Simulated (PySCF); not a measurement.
Two-component Hartree-Fock for Sg(67+) (seaborgium, charge +67)

Start: [Kr] 4d3; 4d3/2 filled at m_j = -1/2, +1/2, +3/2. Calculated with PySCF 2.14 in an even-tempered Gaussian basis (15 s from 13 bohr⁻², ratio 2.8; 14 p from 17 bohr⁻², ratio 2.8; 9 d from 17 bohr⁻², ratio 2.8; 3 f from 63 bohr⁻², ratio 3): generalised Hartree-Fock with the X2C-1e Hamiltonian and a Gaussian nucleus; one run each with spin-orbit coupling (SO) switched off, then screened by Boettger's factors.

| spinor shell | electrons | ε, spin-free (eV) | ε, screened SO (eV) | weight of nominal j (screened SO) | rms radius, screened SO (bohr) |
| --- | --- | --- | --- | --- | --- |
| 1s1/2 | 2 | -170176.4 | -169958.9 | 1.000 | 0.0120 |
| 2s1/2 | 2 | -37283.1 | -37207.7 | 1.000 | 0.0491 |
| 2p1/2 | 2 | -30126.4 | -36195.7 | 1.000 | 0.0405 |
| 2p3/2 | 4 | -30126.4 | -28229.9 | 1.000 | 0.0520 |
| 3s1/2 | 2 | -12867.7 | -12839.0 | 1.000 | 0.125 |
| 3p1/2 | 2 | -10895.4 | -12384.7 | 1.000 | 0.118 |
| 3p3/2 | 4 | -10895.4 | -10402.3 | 1.000 | 0.139 |
| 3d3/2 | 4 | -9534.4 | -9746.4 | 1.000 | 0.119 |
| 3d5/2 | 6 | -9534.4 | -9370.9 | 1.000 | 0.125 |
| 4s1/2 | 2 | -6000.2 | -5989.3 | 1.000 | 0.262 |
| 4p1/2 | 2 | -5291.7 | -5802.5 | 1.000 | 0.255 |
| 4p3/2 | 4 | -5291.7 | -5118.1 | 1.000 | 0.287 |
| 4d3/2 | 3 | -4780.9 | -4844.9 | 1.000 | 0.272 |

```
   quantity     spin-free   screened SO
E (hartree)  -36540.74739  -36788.16244
        M_J           3/2           3/2
       ⟨J²⟩         6.750         3.752
       ⟨L²⟩        12.000         7.766
       ⟨S²⟩         3.750         2.413
```

Each row is a mean over spinors that exchange with the open shell spreads, by up to 20.810 eV (4p1/2).

Breit and QED terms are absent; they matter most for the inner s and p1/2 levels.

Densities and radii are taken from the X2C orbitals without a picture-change correction, which distorts them close to the nucleus.

Without spin-orbit coupling the j labels of p, d and f shells carry no meaning; the spin-free column gives the mean over the occupied spinors of each nl shell, and its ⟨J²⟩ belongs to a mixture of degenerate components.

Cost: of two timed runs behind this, the shorter needed 7.5 s of wall time and the longer 16 s, on one thread of Arm Neoverse V2. The hosts were shared with other jobs, which can slow a run. Work shared with other runs, such as the integrals, isn't counted.
